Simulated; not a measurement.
C$_{2}$H$_{5}$ClOSi, SMILES `CC1(Cl)O[SiH2]1`. Charge 0, multiplicity 1.

Cartesian coordinates in Å:
```
C -0.594 -0.476 -1.187
C 0.423 -0.124 -0.149
Cl 1.979 -0.935 -0.467
O 0.588 1.287 0.066
Si 0.152 0.560 1.511
H -0.753 -1.554 -1.216
H -1.542 0.018 -0.964
H -0.248 -0.144 -2.170
H 1.189 0.467 2.558
H -1.195 0.902 2.018
```

Problem. List the harmonic frequencies (cm⁻¹, unscaled) at PBE0-D4/def2-TZVP. (Best estimate.)

Solution. The calculation gave: 186, 231, 290, 350, 375, 480, 572, 627, 658, 757, 819, 918, 969, 1085, 1111, 1244, 1402, 1467, 1474, 2255, 2284, 3052, 3128, 3153.

Problem. Is this a minimum?

Solution. Yes, all 24 modes are real.

Problem. Give the ideal-gas thermochemistry at 298.15 K and 1 bar (rigid rotor, harmonic oscillator; point group C1, symmetry number 1).

Solution. Zero-point energy 172.8 kJ/mol; H(298) − E = 191.3 kJ/mol; entropy 324.9 J/(mol·K), of which translation 167.3, rotation 112.8, vibration 44.7; G(298) − E = 94.4 kJ/mol.

Problem. And at 400, 500, 600, 800 and 1000 K?

Solution. 
| T (K) | H − E (kJ/mol) | S (J/mol/K) | G − E (kJ/mol) |
| --- | --- | --- | --- |
| 400 | 202.6 | 357.4 | 59.6 |
| 500 | 215.6 | 386.4 | 22.4 |
| 600 | 230.1 | 412.8 | -17.6 |
| 800 | 262.5 | 459.3 | -104.9 |
| 1000 | 298.3 | 499.2 | -200.9 |

Wall times of runs on this molecule (10 atoms): PBE0-D4/def2-TZVP relaxation, 28 s; PBE0-D4/def2-TZVP vibrational analysis, 2.3 min. They ran on 4 threads of Arm Neoverse V1. The hosts were shared with other jobs. The program was a development build.
